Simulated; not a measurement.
A nudged elastic band was laid between two geometries of C3H5Ga (9 atoms, charge 0, multiplicity 1).

Theory: RKS B3LYP-D4/def2-SVP.

```json
{
 "movable images": "5",
 "climbing image": "yes",
 "spring": "5.0 eV/Å²",
 "optimiser": "quadratic models (default)",
 "start path": "through a guess of the saddle point",
 "force threshold": "0.05 eV/Å",
 "iteration limit": "60",
 "end points": "relaxed"
}
```

Initial state:

```xyz
9
Properties=species:S:1:pos:R:3
C 1.591 0.803 -2.129
C 0.979 0.733 -1.074
Ga 0.013 0.629 0.594
C -1.037 -0.993 0.981
H 2.132 0.870 -3.057
H 0.106 1.872 1.546
H -0.599 -1.880 0.498
H -1.129 -1.172 2.063
H -2.056 -0.861 0.577
```

Final state:

```xyz
9
Properties=species:S:1:pos:R:3
C 0.926 0.747 -1.194
C 1.251 1.751 -0.594
Ga -0.335 0.611 1.574
C -0.915 -1.146 0.632
H 0.629 -0.145 -1.714
H 1.571 2.657 -0.114
H -0.063 -1.778 0.323
H -1.520 -1.734 1.346
H -1.544 -0.964 -0.259
```

Q: What changes between the two ends?

A: Bonds broken: C2–Ga3, Ga3–H6. Bonds formed: C2–H6. C3H5Ga becomes C2H2 + CH3Ga.

Q: Give the energies along the band, and the barrier.

A: The forces met the threshold. The highest image is number 2 of 0 to 6, 254.9 kJ/mol above the first end and 182.8 kJ/mol above the last; the last end lies 72.1 kJ/mol above the first. Neighbouring images differ by up to 2.3 eV, so the band resolves the path poorly. A vibrational analysis at the climbing image gives one clearly imaginary mode, 1034i cm⁻¹: a first-order saddle point. The orbitals stay closed-shell, which can raise the energy where a bond breaks towards radicals; this wasn't checked here.

```tsv
image	path coordinate (Å)	energy (kJ/mol)	C2–Ga3 (Å)	Ga3–H6 (Å)	C2–H6 (Å)
0	0.00	0.0	1.93	1.57	2.99
1	1.14	33.6	1.93	1.54	2.58
2	2.29	254.9	2.22	1.65	1.45
3	3.43	102.6	3.16	2.32	1.08
4	4.57	85.0	3.44	3.02	1.08
5	5.71	78.2	3.19	3.24	1.07
6	6.85	72.1	2.92	3.27	1.07
```

Q: What is the geometry of the highest image?

A: 
```xyz
9
Properties=species:S:1:pos:R:3:forces:R:3
C 1.417 0.978 -1.909 0.01 0.01 0.04
C 0.789 0.664 -0.891 0.00 0.02 -0.01
Ga -0.118 0.682 1.132 0.01 -0.01 -0.02
C -1.093 -1.058 1.087 -0.02 0.01 0.01
H 1.964 1.233 -2.800 -0.01 -0.01 -0.01
H 0.847 1.629 0.192 0.00 -0.01 -0.02
H -0.374 -1.865 0.883 0.01 0.00 0.00
H -1.606 -1.237 2.042 0.00 -0.01 0.00
H -1.825 -1.026 0.264 0.01 0.00 0.00
```

Time of the run: 90 s on 2 threads of AMD EPYC 9R45 96-Core Processor (Zen 5) (shared host), peak memory 0.24 GiB.
